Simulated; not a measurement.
`C[SiH2][CH2][SbH2]`. Total charge 0; spin multiplicity 1. Sb: def2 effective core potential.

Cartesian coordinates in Å:
```
C -1.2213 -1.3943 0.3719
Si -0.9531 0.2712 -0.4394
C 0.8421 0.5342 -0.8844
Sb 2.1895 0.1973 0.7868
H -0.8920 -2.2051 -0.2831
H -0.6732 -1.4748 1.3143
H -2.2805 -1.5491 0.5903
H -1.3816 1.3593 0.4829
H -1.7982 0.3530 -1.6672
H 1.1473 -0.1559 -1.6748
H 0.9968 1.5517 -1.2465
H 2.9352 1.7332 0.6853
H 1.0889 0.7793 1.9638
```

Question: List the harmonic frequencies (cm⁻¹, unscaled) at PBE0-D4/def2-TZVP. (An estimate is asked.)

Answer: The calculation gave: 36, 85, 120, 170, 226, 442, 503, 551, 613, 621, 684, 720, 769, 796, 838, 879, 902, 949, 996, 1042, 1278, 1400, 1449, 1453, 1944, 1955, 2187, 2208, 3048, 3080, 3130, 3135, 3146.

Question: Is this a minimum?

Answer: Yes, all 33 modes are real.

Question: Give the ideal-gas thermochemistry at 298.15 K and 1 bar (rigid rotor, harmonic oscillator; point group C1, symmetry number 1).

Answer: Zero-point energy 247.4 kJ/mol; H(298) − E = 270.8 kJ/mol; entropy 380.8 J/(mol·K), of which translation 173.8, rotation 117.3, vibration 89.7; G(298) − E = 157.3 kJ/mol. Modes under 100 cm⁻¹ are hindered rotations or soft bends, so the harmonic entropy is rough.

Question: And at 400, 500, 600, 800 and 1000 K?

Answer: 
| T (K) | H − E (kJ/mol) | S (J/mol/K) | G − E (kJ/mol) |
| --- | --- | --- | --- |
| 400 | 284.9 | 421.1 | 116.4 |
| 500 | 301.1 | 457.3 | 72.5 |
| 600 | 319.3 | 490.4 | 25.1 |
| 800 | 360.4 | 549.3 | -79.0 |
| 1000 | 406.1 | 600.2 | -194.1 |

Wall-clock times of runs on this molecule (13 atoms): PBE0-D4/def2-TZVP relaxation, 96 s; PBE0-D4/def2-TZVP vibrational analysis, 2.6 min. They ran on 4 threads of Intel Xeon Platinum 8488C. The hosts were shared, so the times are rough. The program was a development build.
